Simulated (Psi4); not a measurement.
C₄H₅ (SMILES [CH2]C#CC), doublet (typed; the unrestricted solution is spin-contaminated), at a GFN2-xTB geometry.

Psi4 was given this input:
```
memory 2 GB

molecule {
0 2
  C    -0.01669866   -0.14473260    2.05451619
  C    -0.00572650   -0.05021694    0.70569704
  C     0.00420741    0.03413279   -0.51310411
  C     0.01585773    0.13725248   -1.95067878
  H    -0.94506085   -0.19981979    2.59400011
  H     0.90273351   -0.16585290    2.61141141
  H    -0.00059800    1.18728795   -2.25276024
  H     0.91722312   -0.32377874   -2.35724285
  H    -0.86013765   -0.35645090   -2.37399048
}

set basis def2-svp
set reference uhf
set freeze_core true

energy('ccsd')
print_variables()
```

Q: Predict the SCF-reference <S^2> from Psi4 1.11 with CCSD/def2-SVP.

A: 0.939

Q: Give the nuclear repulsion energy at the level CCSD/def2-SVP.

A: 94.5882 Eh

Q: What is the computed MP2 correlation energy (CCSD/def2-SVP)?

A: -0.4889 Eh

Q: What is the computed number of basis functions (CCSD/def2-SVP)?

A: 81

Q: What coupled-cluster correlation energy (without the perturbative part) does CCSD/def2-SVP give?

A: -0.5410 Eh

Q: Predict the total energy from CCSD/def2-SVP.

A: -154.723572 Ha

These values belong to the state on which the SCF converged, which isn't shown to be the lowest.
